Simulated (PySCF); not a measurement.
**How methods differ on the ionisation energy of Pa⁷⁵⁺**

Pa⁷⁵⁺ [Ne] 3s2 3p4 (3P) → Pa⁷⁶⁺ [Ne] 3s2 3p3 (4S), as a difference of total energies. Calculation: PySCF 2.14, in an even-tempered Gaussian basis (16 s from 25 bohr⁻², ratio 2.5; 10 p from 32 bohr⁻², ratio 2.5; 4 d from 130 bohr⁻², ratio 2.7; 4 f from 190 bohr⁻², ratio 2.7); the non-relativistic Hamiltonian (point nucleus). Correlated levels: outer shells: 1s2 frozen; virtual orbitals above 40 to 60 times the deepest correlated orbital energy dropped. The calculations carry no spin-orbit coupling.

| method | ionisation energy (eV) |
| --- | --- |
| UHF | 9515.6 |
| MP2 (outer shells) | 9516.5 |
| SCS-MP2 (outer shells) | 9516.4 |
| CCSD (outer shells) | 9516.5 |
| CCSD(T) (outer shells) | 9516.5 |

Spin-orbit coupling is strong in these open shells (close to jj coupling). The scalar numbers leave it out and a first-order estimate fails, so it can dominate the gap to the real levels.

The ground level that NIST lists for one species does not belong to the high-spin term computed here, so part of any gap is the choice of state.

All relativistic terms are absent from these numbers, so their closeness to the reference says little about the methods.

For comparison: 9790 ± 100 eV (theoretical estimate listed by NIST; NIST Atomic Spectra Database, ionization energies).
